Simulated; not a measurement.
Reactions of C₇H₁₂ (`CC12CCCC1C2`).

Program: an electronic-structure code. Geometries: PBE0-D4/def2-TZVP. ΔE: electronic, gas phase. CCSD(T)/CBS is the MP2 limit (def2-TZVPP, def2-QZVPP) plus CCSD(T) − MP2 in def2-TZVPP, frozen cores. This one scheme is used for every species, atoms too. For atomizations the MP2-based limit and the directly extrapolated one differ by several kJ/mol either way, and by 10 to 25 for some Ge, Se and Sn compounds, so smaller differences from it don't rank the levels. No spin–orbit coupling; open shells (•) take unrestricted orbitals. Spin–orbit coupling would lower the free atoms: a little for C. Each species was taken in one conformer, which may not be the lowest.

(1) Order these by ΔE at CCSD(T)/CBS, lowest first. (An estimate is asked.)
A. `C[C@@]12CCC[C@@H]1C2` + H₂ → `C1C[C@@H]2C[C@@H]2C1` + CH₄
B. `C[C@@]12CCC[C@@H]1C2` → `CCC1C=CCC1`
C. `C[C@@]12CCC[C@@H]1C2` → 7 C• + 12 H•
D. `C[C@@]12CCC[C@@H]1C2` + `N[SiH3]` → `C[SiH2]N` + `C1C[C@@H]2C[C@@H]2C1`
E. `C[C@@]12CCC[C@@H]1C2` + H–F → `CF` + `C1C[C@@H]2C[C@@H]2C1`
F. `C[C@@]12CCC[C@@H]1C2` → `C1C[C@@H]2C[C@@H]2C1` + `[CH2]` (triplet)

Largest T1 diagnostic: 0.011, for `[CH2]` (triplet).

Answers

(1) A (-54.9 kJ/mol), D (-32.5 kJ/mol), B (-16.2 kJ/mol), E (+70.3 kJ/mol), F (+448.2 kJ/mol), C (+7973.2 kJ/mol).

Wall times of runs on species here: MP2/def2-QZVPP single point (4 runs), 7.5 to 18 s each. They ran on 2 threads of AMD EPYC 7R13 (where recorded), plus one NVIDIA H100 GPU for 3 of the runs. Some shared hosts and GPUs; development build.
